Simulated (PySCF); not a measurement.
Intended: CH$_{4}$N$_{2}$S, triplet, at a GFN2-xTB geometry (a higher spin typed on purpose: for a closed-shell molecule this is an excited state), M06/6-31G run with PySCF.

PySCF was given this input:
```python
from pyscf import gto, scf, dft

mol = gto.Mole()
mol.atom = '''
    N     0.93033464   -1.20982053   -0.35458582
    C     0.05236600   -0.37818822    0.34583394
    N    -1.23947317   -0.86953569    0.47788102
    S     0.17134590    1.34939984   -0.18509651
    H     0.71594256   -2.19349212   -0.28478212
    H     1.90507197   -0.99730319   -0.20334094
    H    -1.61900652   -1.39408366   -0.30843586
    H    -1.89376878   -0.18089557    0.82003297
'''
mol.basis = '6-331g'
mol.spin = 2
mol.verbose = 4
mol.build()

mf = dft.UKS(mol)
mf.xc = 'm06'
mf.kernel()
```

It wrote (shortened):

```
Traceback (most recent call last):
  File "site-packages/pyscf/gto/basis/__init__.py", line 695, in load
  File "site-packages/basis_set_exchange/api.py", line 213, in get_basis
  File "site-packages/basis_set_exchange/api.py", line 84, in _get_basis_metadata
KeyError: 'Basis set 6-331g does not exist'

During handling of the above exception, another exception occurred:

Traceback (most recent call last):
  File "input.py", line 17, in <module>
  File "site-packages/pyscf/gto/mole.py", line 2563, in build
  File "site-packages/pyscf/gto/mole.py", line 458, in format_basis
  File "site-packages/pyscf/gto/mole.py", line 493, in converter
  File "site-packages/pyscf/gto/mole.py", line 486, in load
  File "site-packages/pyscf/gto/basis/__init__.py", line 698, in load
pyscf.lib.exceptions.BasisNotFoundError: 6-331g
```

Task: What went wrong, and how is it mended?

Result: The basis name is misspelt as 6-331g. The program stops before any SCF cycle: `pyscf.lib.exceptions.BasisNotFoundError: 6-331g`. Mend: type 6-31G.
```diff
 '''
-mol.basis = '6-331g'
+mol.basis = '6-31g'
 mol.spin = 2
```
The mended run converges to -547.90434 Eh.
